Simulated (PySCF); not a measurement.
Isomers of C4H7NO2, one GFN2-xTB conformer each. Single-point energies are computed at PBE0/pcSseg-1 (PySCF, gas phase, no added dispersion term), electronic only.

Problem. Rank them by PBE0/pcSseg-1 energy, lowest first (kcal/mol).
A. `[CH3:1][O:2][CH2:3][O:4][CH2:5][C:6]#[N:7]` with C1–O2–C3–O4 -70°, O2–C3–O4–C5 -66°, C3–O4–C5–C6 -73°
B. `[CH2:1]=[N:2][CH:3]1[O:4][CH2:5][CH2:6][O:7]1` with C1–N2–C3–O4 -19°, N2–C3–O4–C5 -93°, C3–O4–C5–C6 -10°, O4–C5–C6–O7 -12°, C5–C6–O7–C3 30°

Solution. B (0.0), A (1.8).

As drawn, the lower has a C=N bond, which the higher lacks; the higher has a C≡N group, which the lower lacks. Neighbours under 2.5 kcal/mol apart (C=NC1OCCO1 and COCOCC#N) can change places with a better method, another conformer or zero-point energy. GFN2-xTB itself gives, in the same order: 0.0, 17.0. Both levels put the same isomer lowest.

Problem. Which frontier levels, dipoles and rotational constants go with these structures?

Solution. 
```json
{"SMILES": "C=NC1OCCO1", "HOMO (eV, PBE0/pcSseg-1)": "-7.26", "LUMO (eV)": "-0.53", "dipole (D)": "2.49", "A, B, C (MHz)": "4936, 2538, 2173"}
{"SMILES": "COCOCC#N", "HOMO (eV, PBE0/pcSseg-1)": "-8.37", "LUMO (eV)": "0.19", "dipole (D)": "3.97", "A, B, C (MHz)": "7489, 1346, 1297"}
```

Timing: of two timed runs behind this (PBE0/pcSseg-1 NMR shielding; inputs of 14 atoms), the shorter took 27 s of wall time and the longer 28 s, on one thread of Arm Neoverse N1. The hosts were shared with other jobs.
